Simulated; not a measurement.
Values are calculated unless marked as measured or tabulated.
Rn IV, configuration [Hg] 6p3. Level of theory: scalar-relativistic Kohn-Sham, PBEsol, spin-polarised, spherical densities, point nucleus; open shells are filled with parallel spins first (spin-orbit coupling, left out, can overturn this in heavy ions) (a radial shooting solver on a logarithmic mesh with Libxc functionals).

Local quantities along the radius. ELF = 1/(1 + alpha^2) is the electron localisation function; alpha = (tau - tau_W)/tau_unif compares the Pauli kinetic energy density with that of the uniform gas (summed over spins); -r V(r) is the screened charge that the Kohn-Sham potential of spin up presents (atomic units). tau is taken from the large components.

r (bohr)    ELF    alpha  -r V(r)
0.001428  0.999  0.02514    85.20
0.00192   0.999  0.02970    84.90
0.002581  0.999  0.03698    84.51
0.00347   0.998  0.04922    83.99
0.004666  0.995  0.07136    83.31
0.006273  0.987   0.1151    82.42
0.008502  0.956   0.2142    81.23
0.01143   0.837   0.4421    79.75
0.01537   0.540   0.9220    77.87
0.02066   0.338    1.401    75.51
0.02778   0.444    1.120    72.62
0.03735   0.688   0.6736    69.11
0.05062   0.721   0.6227    64.76
0.06805   0.461    1.081    59.77
0.09149   0.383    1.270    54.08
0.123     0.665   0.7092    47.81
0.1654    0.622   0.7788    41.07
0.2223    0.294    1.550    34.05
0.3013    0.619   0.7838    27.00
0.4051    0.682   0.6822    20.67
0.5447    0.349    1.365    15.44
0.7323    0.503   0.9930    11.37
0.9846    0.649   0.7351    8.228
1.334     0.419    1.177    6.013
1.794     0.514   0.9723    4.838
2.412     0.734   0.6027    4.189
3.243     0.526   0.9488    3.639
4.36      0.068    3.697    3.429
5.862     0.001    35.54    3.175

On this mesh the ELF has minima near r = 0.021, 0.079, 0.22, 0.63, 1.5 bohr, which separate the shells, and maxima near 0.043 (0.74), 0.14 (0.71), 0.35 (0.71), 0.85 (0.65), 2.4 (0.73).

Self-consistent cycle (total energy in hartree, residual of the potential): 1: -23522.45208, 2e+01; 2: -23543.58121, 1e+01; 3: -23548.52528, 1e+00; 4: -23548.29471, 7e-01; 5: -23548.33132, 3e-02; 6: -23548.33802, 7e-03; 7: -23548.33809, 5e-04; 8: -23548.33811, 1e-03; 9: -23548.33812, 4e-05; 10: -23548.33812, 3e-05; 11: -23548.33812, 7e-06; 12: -23548.33812, 5e-07; 13: -23548.33812, 4e-08; 14: -23548.33812, 3e-09.

Run time: the calculation behind this took 0.48 s on one thread (processor not recorded).
